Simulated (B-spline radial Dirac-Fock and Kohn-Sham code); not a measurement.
**Magnetic form factor of the 3d shell of Es⁷⁶⁺**

System: the Es⁷⁶⁺ ion, 1s2 2s2 2p6 3s2 3p6 3d5.

Input of the calculation (task.json; shells as n, l, electrons):

```json
{"items": [{
  "Z": 99,
  "q": 76,
  "cfg": [[1, 0, 2], [2, 0, 2], [2, 1, 6], [3, 0, 2], [3, 1, 6], [3, 2, 5]],
  "A": 252,
  "rrms": 5.8505,
  "do": ["scatter"],
  "s": [0.0, 0.05, 0.06, 0.08, 0.1, 0.12, 0.16, 0.2, 0.25, 0.32, 0.41, 0.52, 0.66, 0.83, 1.06, 1.34, 1.7, 2.15, 2.73, 3.46, 4.38, 5.55, 7.04],
  "pz": [0, 0.1, 0.2, 0.3, 0.4, 0.5, 0.6, 0.8, 1.0, 1.2, 1.4, 1.6, 1.8, 2.0, 2.5, 3.0, 4.0, 5.0, 7.0, 10.0, 15.0, 20.0, 30.0, 40.0, 60.0, 100.0],
  "hv_scatter": [1000, 5000, 8047.8, 10000, 17479.3, 20000, 50000, 1000000]
}]}
```

Command: `python xray_run.py task.json out`

Level of theory: relativistic Hartree-Fock (Dirac-Fock) wave functions, averaged over the configuration; a radial B-spline solver. ⟨j_K⟩ is the integral of the 3d radial density with the spherical Bessel function j_K(4πsr), s = sin θ/λ.

| s (Å⁻¹) | ⟨j0⟩ | ⟨j2⟩ | ⟨j4⟩ |
| --- | --- | --- | --- |
| 0 | 1.0000 | 0.0000 | 0.0000 |
| 0.05 | 0.9997 | 0.0001 | 0.0000 |
| 0.06 | 0.9996 | 0.0002 | 0.0000 |
| 0.08 | 0.9992 | 0.0003 | 0.0000 |
| 0.1 | 0.9988 | 0.0005 | 0.0000 |
| 0.12 | 0.9983 | 0.0007 | 0.0000 |
| 0.16 | 0.9969 | 0.0012 | 0.0000 |
| 0.2 | 0.9952 | 0.0019 | 0.0000 |
| 0.25 | 0.9925 | 0.0030 | 0.0000 |
| 0.32 | 0.9878 | 0.0049 | 0.0000 |
| 0.41 | 0.9801 | 0.0079 | 0.0000 |
| 0.52 | 0.9681 | 0.0127 | 0.0001 |
| 0.66 | 0.9491 | 0.0201 | 0.0002 |
| 0.83 | 0.9207 | 0.0311 | 0.0004 |
| 1.06 | 0.8740 | 0.0490 | 0.0011 |
| 1.34 | 0.8063 | 0.0739 | 0.0026 |

Radial moments of the shell: ⟨r²⟩ = 0.01627, ⟨r⁴⟩ = 0.0004430, ⟨r⁶⟩ = 1.817e-05 in powers of bohr.
